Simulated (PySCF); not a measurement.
Species: C₃H₁₁FSi₂.
SMILES: `C[C@H](F)C([SiH3])[SiH3]`

Vertical excitations from PySCF (density fitting, frozen core in the response, grid level 2 and gas phase unless stated; continuum runs use non-equilibrium linear response for the excitations) on a GFN2-xTB geometry. Reference run:

| settings | S1, eV (f) | S2, eV (f) | S3, eV (f) | S4, eV (f) | S5, eV (f) | S6, eV (f) | T1, eV (Tamm–Dancoff) | mean α (au) |
| --- | --- | --- | --- | --- | --- | --- | --- | --- |
| B3LYP/def2-SVPD, full TDDFT, 8 singlets | 7.50 (0.020) | 7.84 (0.026) | 7.98 (0.027) | 8.01 (0.169) | 8.21 (0.005) | 8.27 (0.008) | 7.19 | 91.7 |

Task: What do these settings give: (1) PBE0/3-21G, IEF-PCM acetone, fitting basis def2-universal-jkfit, TDA, 6 singlets; (2) BHandHLYP/def2-SVP, start guess huckel, TDA, 6 singlets?

Result: 
```csv
settings,"S1, eV (f)","S2, eV (f)","S3, eV (f)","S4, eV (f)","S5, eV (f)","S6, eV (f)","T1, eV (Tamm–Dancoff)",mean α (au)
"PBE0/3-21G, IEF-PCM acetone, fitting basis def2-universal-jkfit, TDA, 6 singlets",8.31 (0.203),8.75 (0.037),8.78 (0.024),8.96 (0.040),9.11 (0.018),9.24 (0.018),7.74,91.9
"BHandHLYP/def2-SVP, start guess huckel, TDA, 6 singlets",8.64 (0.143),8.93 (0.002),9.23 (0.023),9.38 (0.008),9.42 (0.011),9.61 (0.005),8.05,77.4
```

(1) S1 moves by +0.81 eV; functional, basis, environment and response scheme change together, so the shift can't be laid on one. (2) S1 moves by +1.14 eV; functional, basis and response scheme change together, so the shift can't be laid on one. States are counted by energy in each run and needn't keep their character from row to row.

Task: Give the leading configurations of S1 (H = HOMO, L = LUMO) and the HOMO–LUMO gap of each run.

Result: 
```
                                                                        settings  S1 configurations (weight)  S1 (eV)  orbital gap (eV)  S1 − gap (eV)
                                         B3LYP/def2-SVPD, full TDDFT, 8 singlets                    H→L 0.98     7.50              8.40          -0.90
PBE0/3-21G, IEF-PCM acetone, fitting basis def2-universal-jkfit, TDA, 6 singlets                    H→L 0.95     8.31              9.49          -1.18
                         BHandHLYP/def2-SVP, start guess huckel, TDA, 6 singlets                    H→L 0.89     8.64             11.34          -2.70
```

The structure is a single GFN2-xTB conformer; no vibrational corrections.

Conformer computed: `[CH3:1][C@H:2]([F:3])[CH:4]([SiH3:5])[SiH3:6]`: C1–C2–C4–Si5 63°.

Timing: 3 timed runs behind this (inputs of 17 atoms) took 7.7 to 41 s of wall time each, on one thread of Arm Neoverse N1 or Intel Xeon 6975P-C (where recorded). Of these: TDDFT B3LYP/def2-SVPD, 41 s. Some hosts were shared with other jobs, which can slow a run.
